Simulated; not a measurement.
Reactions of C$_{2}$H$_{8}$GeSi, SMILES `[SiH3]C=[CH][GeH3]`.

Computed with an electronic-structure code on PBE0-D4/def2-TZVP structures; ΔE is electronic, products minus reactants. CCSD(T)/CBS adds triple-zeta CCSD(T) − MP2 to the extrapolated MP2 energy (def2 sets, frozen cores). This one scheme is used for every species. Double bonds are as drawn, so ΔE can hold a change between cis and trans. Functionals use def2-TZVPP. For Ge outer-core shells are correlated without core-valence functions, which leaves a few kJ/mol of doubt a bond. Scalar relativity is left out up to krypton. One conformer a species, not always the lowest.

| reaction | ωB97X-V (kJ/mol) | PBE-D4 (kJ/mol) | B2PLYP (kJ/mol) | CCSD(T)/CBS(def2) (kJ/mol) |
| --- | --- | --- | --- | --- |
| `[SiH3]/C=[CH]/[GeH3]` + `COB(N)O` → `COB(N)O[SiH3]` + `C=[CH][GeH3]` | -89 | -74 | -91 | -89 |
| `[SiH3]/C=[CH]/[GeH3]` + `C=CS` → `C=CS[SiH3]` + `C=[CH][GeH3]` | -54 | -53 | -53 | -55 |
| `[SiH3]/C=[CH]/[GeH3]` + `C=[CH][AlH2]` → `C=[C]([AlH2])[GeH3]` + `C=C[SiH3]` | -5 | -5 | -4 | -6 |
| `[SiH3]/C=[CH]/[GeH3]` + `O[Si]O` → `O[Si]O[SiH3]` + `C=[CH][GeH3]` | -97 | -82 | -101 | -96 |
| `[SiH3]/C=[CH]/[GeH3]` + H₂S → `S/C=[CH]\[GeH3]` + SiH₄ | 35 | 27 | 35 | 38 |

Largest T1 diagnostic: 0.015, for `O[Si]O`.

Wall-clock times of runs on species here: PBE0-D4/def2-TZVP vibrational analysis (12 runs), 2.9 s to 3.6 min each. They ran on 2 to 4 threads of various AMD EPYC and Intel Xeon processors (where recorded). Some shared hosts; development build.
